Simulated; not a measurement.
Reactions of `BC(B)=C`.

Calculated with an electronic-structure code (gas phase, PBE0-D4/def2-TZVP geometries, no zero-point term in ΔE). CCSD(T)/CBS adds triple-zeta CCSD(T) − MP2 to the extrapolated MP2 energy (def2 sets, frozen cores). This one scheme is used for every species. Functionals use def2-TZVPP. B3LYP here is the variant with VWN-RPA as its local correlation; programs differ in this. For Se outer-core shells are correlated without core-valence functions, which leaves a few kJ/mol of doubt a bond. Scalar relativity is left out up to krypton. One conformer a species, not always the lowest.

```
                                                reaction  r2SCAN-D4 (eV)  HF/CBS(def2) (eV)  B3LYP-D4 (eV)  CCSD(T)/CBS(def2) (eV)
`BC(B)=C` + `C[O][AlH][NH2]` → `B[NH][AlH][O]C` + `BC=C`           -1.23              -0.92          -1.14                   -1.15
     `BC(B)=C` + `C=CC(=C)Cl` → `B/C=C(\Cl)C=C` + `BC=C`           -0.23              -0.05          -0.20                   -0.14
                    `BC(B)=C` + CH₃SH → `BC(=C)SC` + BH₃            0.45               0.72           0.49                    0.50
                     `BC(B)=C` + `NCS` → `BSCN` + `BC=C`           -1.06              -0.80          -0.99                   -0.97
           `BC(B)=C` + `B[SiH2]O` → `BO[SiH2]B` + `BC=C`           -1.34              -1.39          -1.37                   -1.32
   `BC(B)=C` + `C[Si](N)(O)F` → `BN[Si](C)(O)F` + `BC=C`           -1.31              -1.20          -1.31                   -1.27
               `BC(B)=C` + `NC(F)S` → `BNC(F)S` + `BC=C`           -1.31              -1.15          -1.31                   -1.29
                      `BC(B)=C` + CH₃OH → `BOC` + `BC=C`           -1.47              -1.41          -1.47                   -1.41
                       `BC(B)=C` + `BN` → `BNB` + `BC=C`           -0.92              -0.97          -0.92                   -0.92
              `BC(B)=C` + `CC[SeH]` → `B[Se]CC` + `BC=C`           -0.96              -0.68          -0.88                   -0.92
```

Largest T1 diagnostic: 0.014, for `BOC`.

Wall-clock times of runs on species here (4 to 13 atoms): PBE0-D4/def2-TZVPP single point (23 runs), 0.35 to 5.5 s each on 2 to 4 threads, plus one NVIDIA H100 GPU for one of the runs; PBE0-D4/def2-TZVP vibrational analysis (16 runs), 3.5 s to 3.6 min each on 2 to 4 threads. They ran on various AMD EPYC, Arm Neoverse and Intel Xeon processors (where recorded). Some hosts and some GPUs were shared, so the times are rough. The program was a development build.
